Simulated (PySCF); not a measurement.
## Static response to an electric field

C6H14Ge.
Cartesian coordinates in Å at the PBE0-D3(BJ)/def2-SVP level; atoms count from 1:
```xyz
21
C6H14Ge angstrom
C     -2.696    1.076   -0.097
C     -2.040   -0.278   -0.355
C     -2.066   -1.173    0.878
Ge    -0.200   -0.031   -1.017
C      1.084   -1.540   -1.017
C      2.113   -0.597   -0.346
C      1.217    0.513    0.257
H     -2.719    1.705   -1.001
H     -2.158    1.639    0.685
H     -3.737    0.954    0.249
H     -2.583   -0.784   -1.174
H     -1.497   -0.727    1.711
H     -1.637   -2.167    0.680
H     -3.099   -1.324    1.237
H     -0.213    0.790   -2.329
H      0.743   -2.332   -0.331
H      1.399   -2.011   -1.959
H      2.769   -0.161   -1.118
H      2.777   -1.093    0.384
H      1.630    1.531    0.237
H      0.914    0.282    1.291
```

Level: PBE0/def2-SVPD (PySCF), static field, nuclei fixed, core orbitals frozen in the response. The polarisability tensor in these axes (au):

```
x   118.98  -6.26  -2.25
y    -6.26  95.75  -1.71
z    -2.25  -1.71  93.40
```

What are the eigenvalues, a third of the trace, and Δα (Δα² = ½Σ(αi − αj)² over the three pairs)?

Principal values 91.48, 95.98 and 120.68 au; mean 102.71 au = 15.22 Å³ = 16.93 × 10⁻⁴⁰ C²·m²/J; Δα = 27.23 au (27 % of the mean).

What is the dipole moment, and where does it point?

(-0.58, -0.21, 0.27) D, 0.67 D in size, pointing from the negative to the positive side. Measured along this direction, the outermost atoms are H18 at the negative end and H14 at the positive end.

What molar refraction does this α imply?

Lorentz–Lorenz: R = (4π/3)N_A α = 2.5225 cm³/(mol·Å³) × 15.22 Å³ = 38.4 cm³/mol, in the limit of long wavelengths.

Along which axes do the principal values lie, and how far do the nuclei extend along each?

Largest value along (0.97, -0.24, -0.07), where the nuclei span 6.79 Å; middle along (0.15, 0.76, -0.63), 4.36 Å; least along (0.20, 0.60, 0.77), 3.88 Å. The response follows the extents in order.

Give the eigenvalues of the traceless quadrupole moment Θ = ½Σq(3rr − r²1), origin at the centre of nuclear charge.

-0.85, -0.16, 1.01 D·Å. The values depend on the origin, since the dipole doesn't vanish. The electronic extent ⟨r²⟩ about the same centre is 1216 bohr², a root-mean-square distance of 2.04 Å for the 82 electrons.

Find the Langevin capture rate constant for NO+ (29.998 u) meeting this molecule (160.031 u), k = 2.342 × 10⁻⁹ cm³/s × √(α in Å³ / reduced mass in u).

The reduced mass is 25.26 u, so k = 1.82 × 10⁻⁹ cm³/s. The formula leaves out the permanent dipole, which adds to the capture rate.

How large is μ²/3kT at 298 K beside α?

In Gaussian units μ²/3kT = 3.68 Å³ against 15.22 Å³, a ratio of 0.24; the Debye molar polarisation (4π/3)N_A(α + μ²/3kT) is 47.7 cm³/mol, leaving out the vibrational part.

One conformer (not necessarily the lowest) at the PBE0-D3(BJ)/def2-SVP geometry, without solvent, vibrations or thermal averaging. The calculation is non-relativistic, for germanium too.

The TDDFT PBE0/def2-SVPD run behind this (21 atoms in its input) took 7.4 min on one thread (processor not recorded).
